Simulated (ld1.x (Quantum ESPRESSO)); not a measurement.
LDA (PZ) TM dataset for plutonium (Pu), scalar-relativistic all-electron reference.

The input file (ld1.x (Quantum ESPRESSO) 7.5):

```
&input
   title='Pu', zed=94., rel=1, dft='PZ', iswitch=3,
   config='[Rn] 5f5 6d1 7s2 7p0',
   nld=4, rlderiv=3.50, eminld=-6.0, emaxld=5.0, deld=0.02
 /
 &inputp
   pseudotype=2, tm=.true., lloc=-1, rcloc=3.15,
   nlcc=.false.,
   file_pseudopw='Pu.UPF', file_wfcaegen='ae.wfc', file_wfcncgen='nc.wfc', file_beta='beta', file_chi='chi'
 /
4
6S  1  0   2.00   0.00  1.75  1.75  0.0
6P  2  1   6.00   0.00  2.00  2.00  0.0
6D  3  2   1.00   0.00  3.20  3.20  0.0
5F  4  3   5.00   0.00  1.20  1.20  0.0
 &test
   configts(1)='5f5 6s2 6p6 6d1 7s2 7p0'
 /
```

Command:

```bash
ld1.x < Pu.in > Pu.out
```

Resulting log (shortened: banner, matrices, multipoles, cross overlaps and the repeated all-electron block are left out):

```
[... start of the log left out ...]

      Wfc   6P  rcut= 1.977  Using Troullier-Martins method

      Wfc   6D  rcut= 3.179  Using Troullier-Martins method

      Wfc   5F  rcut= 1.199  Using Troullier-Martins method

     ------------------- End of pseudopotential generation -------------------

     Computing logarithmic derivative in   3.49200

       Warning: n=4, l=3 expected 0 nodes, found 1
       Setting wfc to zero for this iteration
       (This warning will only be printed once per wavefunction)

       Warning: n=1, l=0 expected 0 nodes, found 1
       Setting wfc to zero for this iteration
       (This warning will only be printed once per wavefunction)

       Warning: n=2, l=1 expected 0 nodes, found 1
       Setting wfc to zero for this iteration
       (This warning will only be printed once per wavefunction)

       Warning: n=3, l=2 expected 0 nodes, found 1
       Setting wfc to zero for this iteration
       (This warning will only be printed once per wavefunction)

     [... 2 repeated lines left out ...]
       (This warning will only be printed once per wavefunction)

 %%%%%%%%%%%%%%%%%%%%%%%%%%%%%%%%%%%%%%%%%%%%%%%%%%%%%%%%%%%%%%%%%%%%%%%%%%%%%%
     Error in routine run_pseudo (1):
     Errors in PS-KS equation
 %%%%%%%%%%%%%%%%%%%%%%%%%%%%%%%%%%%%%%%%%%%%%%%%%%%%%%%%%%%%%%%%%%%%%%%%%%%%%%

     stopping ...
```

The run stopped because the pseudo-atom solver did not find the valence states with the expected number of nodes, which is the usual sign of a ghost state.

The run took about 0.92 s on one core of a shared server CPU.
